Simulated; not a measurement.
Ionisation ladder of tantalum, from Ta XXIII to Ta XLIV. Each ion is in the ground configuration listed by NIST, and IE = E(next ion) - E(this ion). Calculated with a radial shooting solver on a logarithmic mesh with Libxc functionals: scalar-relativistic Kohn-Sham, PBE, spin-unpolarised, spherical densities, point nucleus.

species         configuration  IE, Delta-SCF (eV)  -e(HOMO) (eV)  HOMO  <r> HOMO (bohr)  IE, NIST (eV)    kind  error (eV)
Ta XXIII        [Kr] 4d10 4f5              631.70         609.19    4f            0.481            660  theory       -28.3
Ta XXIV         [Kr] 4d10 4f4              677.63         654.55    4f            0.473            700  theory       -22.4
Ta XXV          [Kr] 4d10 4f3              724.71         701.07    4f            0.465            750  theory       -25.3
Ta XXVI         [Kr] 4d10 4f2              772.92         748.72    4f            0.458            790  theory       -17.1
Ta XXVII        [Kr] 4d10 4f1              822.24         797.50    4f            0.450            832  theory        -9.8
Ta XXVIII           [Kr] 4d10              1071.4         1047.7    4d            0.459           1064  theory        +7.4
Ta XXIX              [Kr] 4d9              1120.5         1096.4    4d            0.455           1110  theory       +10.5
Ta XXX               [Kr] 4d8              1170.1         1145.8    4d            0.452           1160  theory       +10.1
Ta XXXI              [Kr] 4d7              1220.4         1195.8    4d            0.448           1211  theory        +9.4
Ta XXXII             [Kr] 4d6              1271.2         1246.3    4d            0.444           1262  theory        +9.2
Ta XXXIII            [Kr] 4d5              1322.7         1297.5    4d            0.440           1313  theory        +9.7
Ta XXXIV             [Kr] 4d4              1374.7         1349.2    4d            0.437           1382  theory        -7.3
Ta XXXV              [Kr] 4d3              1427.3         1401.5    4d            0.433           1434  theory        -6.7
Ta XXXVI             [Kr] 4d2              1480.4         1454.4    4d            0.430           1490  theory        -9.6
Ta XXXVII            [Kr] 4d1              1534.1         1507.8    4d            0.426           1542  theory        -7.9
Ta XXXVIII               [Kr]              1776.9         1750.9    4p            0.424           1748  theory       +28.9
Ta XXXIX    [Ar] 3d10 4s2 4p5              1831.1         1805.0    4p            0.422           1799  theory       +32.1
Ta XL       [Ar] 3d10 4s2 4p4              1885.6         1859.3    4p            0.419           1857  theory       +28.6
Ta XLI      [Ar] 3d10 4s2 4p3              1940.4         1914.0    4p            0.417           1910  theory       +30.4
Ta XLII     [Ar] 3d10 4s2 4p2              1995.3         1968.8    4p            0.414           2053  theory       -57.7
Ta XLIII    [Ar] 3d10 4s2 4p1              2050.3         2023.7    4p            0.412           2113  theory       -62.7
Ta XLIV         [Ar] 3d10 4s2              2268.6         2241.1    4s            0.400           2254  theory       +14.6

Reference values: NIST Atomic Spectra Database (exp. = measured, semi-emp. = semi-empirical, theory = theoretical value adopted there). The ionisation energy per charge of the ion left behind rises most, in proportion, at Ta XXVIII ([Kr] 4d10), from 30.453 to 38.266 eV. Spin polarisation and multiplet splitting are left out, so open shells lie too high by an amount that depends on their filling. Spin-orbit splitting is averaged out at the scalar-relativistic level.

Beside tabulated values, note that spin-unpolarised runs miss the spin-polarisation part of the exchange energy of open shells.

Cost: 23 timed runs behind this took 0.09 to 0.13 s of wall time each (median 0.12 s), on one thread (processor not recorded).
